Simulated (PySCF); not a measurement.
Intended: C$_{2}$H$_{5}$N, charge -1, doublet, at a GFN2-xTB geometry (a state made from the parent by changing its charge; the spin is typed, not shown lowest), B3LYP/6-31+G*, IEF-PCM(water) in PySCF.

The PySCF input:
```python
from pyscf import gto, scf, dft, solvent

mol = gto.M(
    atom='''
C     1.06744403   -0.36494413    0.02291442
N    -0.05391013    0.36715194    0.45901069
C    -1.15394860    0.24921207   -0.36541441
H     1.58489991    0.06435715   -0.88256974
H     1.82861624   -0.39022302    0.82225643
H     0.85562648   -1.43504073   -0.26047447
H    -1.28575083   -0.69295479   -0.94707209
H    -2.08699339    0.57819013    0.10978499
''',
    basis='6-31+g*',
    charge=-1,
    spin=1,
    verbose=3,
)

mf = dft.UKS(mol)
mf.xc = 'b3lyp'
mf = mf.PCM()
mf.with_solvent.method = 'IEF-PCM'
mf.with_solvent.eps = 'water'
mf.kernel()
```

What the program printed (banner, timings and long lists left out):

```
WARN: PCM is an experimental feature. It is still in testing.
Features and APIs may be changed in the future.

Traceback (most recent call last):
  File "input.py", line 25, in <module>
  File "<string>", line 2, in kernel
  File "site-packages/pyscf/scf/hf.py", line 2099, in scf
  File "site-packages/pyscf/scf/hf.py", line 132, in kernel
  File "site-packages/pyscf/solvent/_attach_solvent.py", line 88, in get_veff
  File "site-packages/pyscf/solvent/ddcosmo.py", line 764, in kernel
  File "site-packages/pyscf/solvent/pcm.py", line 470, in _get_vind
  File "site-packages/pyscf/solvent/pcm.py", line 433, in build
TypeError: unsupported operand type(s) for -: 'str' and 'float'
```

### Question
What went wrong, and how is it mended?

### Answer
Eps was given the solvent's name. The run stops with an error: `TypeError: unsupported operand type(s) for -: 'str' and 'float'`. Mend: 78.3553.
```diff
 mf.with_solvent.method = 'IEF-PCM'
-mf.with_solvent.eps = 'water'
+mf.with_solvent.eps = 78.3553
 mf.kernel()
```
The mended run converges to -134.00245 Eh.
